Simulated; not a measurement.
Ra II, 87 electrons, occupied as [Rn] 7s1.

All-electron calculation, scalar-relativistic Kohn-Sham, PBEsol, spin-polarised, spherical densities, finite nucleus; open shells are filled with parallel spins first (spin-orbit coupling, left out, can overturn this in heavy ions); Fermi nuclear charge, rms radius 5.7211 fm. Program: a radial shooting solver on a logarithmic mesh with Libxc functionals.

Energy parts (hartree):
total: -24956.4637
kinetic: 28817.3530
electron-nucleus: -62726.6711
Hartree: 9382.5810
exchange-correlation: -429.7267

Orbitals (lengths in bohr, moments of r in powers of bohr):
orbital  occ.  eigenvalue (hartree)      <r^2>   <1/r>
1s up       1             -3825.297  0.0002965   113.4
1s down     1             -3825.297  0.0002965   113.4
2s up       1             -703.2788   0.004455   26.71
2s down     1             -703.2786   0.004455   26.71
2p up       3             -593.0294   0.003897   22.83
2p down     3             -593.0293   0.003897   22.83
3s up       1             -174.6136    0.02855   9.878
3s down     1             -174.6135    0.02855   9.878
3p up       3             -143.6241    0.03014   8.772
3p down     3             -143.6239    0.03014   8.772
3d up       5             -114.7840    0.02502   8.180
3d down     5             -114.7839    0.02502   8.180
4s up       1             -42.98091     0.1335   4.293
4s down     1             -42.98071     0.1335   4.293
4p up       3             -32.83496     0.1544   3.815
4p down     3             -32.83473     0.1544   3.815
4d up       5             -21.97174     0.1701   3.443
4d down     5             -21.97149     0.1701   3.443
4f up       7             -10.22755     0.1772   3.087
4f down     7             -10.22729     0.1772   3.087
5s up       1              -9.10904     0.5985   1.892
5s down     1              -9.10859     0.5984   1.892
5p up       3              -6.07475     0.7653   1.634
5p down     3              -6.07414     0.7652   1.635
5d up       5              -2.75303      1.130   1.322
5d down     5              -2.75203      1.130   1.322
6s up       1              -1.49476      3.133  0.7797
6s down     1              -1.49271      3.121  0.7806
6p up       3              -0.81894      4.922  0.6137
6p down     3              -0.81355      4.842  0.6178
7s up       1              -0.29519      20.15  0.2942
7s down     0              -0.26481      19.57  0.2992

The highest occupied level is 7s up at -8.033 eV. Summed over all electrons, <r^2> = 78.68 bohr^2, which gives a Langevin (diamagnetic) susceptibility term of -62.3 x 10^-6 cm^3/mol. Spin moment in Bohr magnetons: 1.

The run behind this needed 0.23 s of wall time on one thread (processor not recorded).
